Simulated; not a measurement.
A nudged elastic band was laid between two geometries of CH4F2O2Si (10 atoms, charge 0, multiplicity 1).

Level of theory: UKS r2SCAN/6-31G.

| Item | Value |
| --- | --- |
| movable images | 7 |
| climbing image | yes |
| spring | 5.0 eV/Å² |
| optimiser | quadratic models (default) |
| start path | through a guess of the saddle point |
| force threshold | 0.05 eV/Å |
| iteration limit | 60 |
| end points | relaxed |

Image 0:

```xyz
10
Properties=species:S:1:pos:R:3
Si 0.021 -0.199 1.176
O 0.810 1.238 0.840
O -0.514 -0.844 -0.262
C -0.355 -0.294 -1.604
H 0.199 0.649 -1.580
F 1.016 -1.273 1.980
F -1.249 0.030 2.236
H 1.245 1.867 1.428
H -1.354 -0.138 -2.015
H 0.181 -1.036 -2.200
```

Image 8:

```xyz
10
Properties=species:S:1:pos:R:3
Si -0.214 -0.393 0.484
O 0.856 1.378 0.464
O -0.886 -1.871 -0.173
C -0.496 -0.792 -1.289
H 0.488 2.244 0.220
F 1.102 -0.792 1.473
F -1.341 0.405 1.451
H 1.556 1.418 1.142
H -1.371 -0.445 -1.837
H 0.306 -1.151 -1.934
```

Problem. What changes between the two ends?

Solution. Bonds broken: C4–H5. Bonds formed: Si1–C4, O2–H5.

Problem. What energy profile does the band end with?

Solution. The run converged. The highest image is number 4 of 0 to 8, 306.0 kJ/mol above the first end and 67.1 kJ/mol above the last; the last end lies 239.0 kJ/mol above the first. Neighbouring images differ by up to 1.8 eV, so the band resolves the path poorly. A vibrational analysis at the climbing image gives one clearly imaginary mode, 965i cm⁻¹: a first-order saddle point. The orbitals were unrestricted but ended closed-shell. Limits of this set-up: no polarisation functions.

| image | path coordinate (Å) | energy (kJ/mol) | C4–H5 (Å) | Si1–C4 (Å) | O2–H5 (Å) |
| --- | --- | --- | --- | --- | --- |
| 0 | 0.00 | 0.0 | 1.09 | 2.81 | 2.56 |
| 1 | 0.65 | 1.8 | 1.09 | 2.76 | 2.51 |
| 2 | 1.31 | 22.0 | 1.10 | 2.61 | 2.10 |
| 3 | 1.96 | 132.1 | 1.19 | 2.31 | 1.60 |
| 4 | 2.61 | 306.0 | 1.72 | 2.04 | 1.10 |
| 5 | 3.22 | 263.2 | 2.33 | 1.88 | 0.98 |
| 6 | 3.83 | 245.4 | 2.85 | 1.85 | 0.97 |
| 7 | 4.43 | 240.2 | 3.20 | 1.84 | 0.97 |
| 8 | 5.04 | 239.0 | 3.53 | 1.84 | 0.97 |

Problem. What is the geometry of the highest image?

Solution. 
```xyz
10
Properties=species:S:1:pos:R:3
Si -0.128 -0.410 0.800
O 0.823 1.128 0.432
O -0.260 -1.666 -0.348
C -0.459 -0.306 -1.211
H 0.409 1.035 -0.581
F 0.891 -0.883 2.049
F -1.512 0.084 1.605
H 1.504 1.683 0.858
H -1.495 -0.266 -1.549
H 0.227 -0.400 -2.057
```

Time of the run: 5.5 min on 2 threads of Intel(R) Xeon(R) Platinum 8488C (Sapphire Rapids) (shared host), peak memory 0.23 GiB.
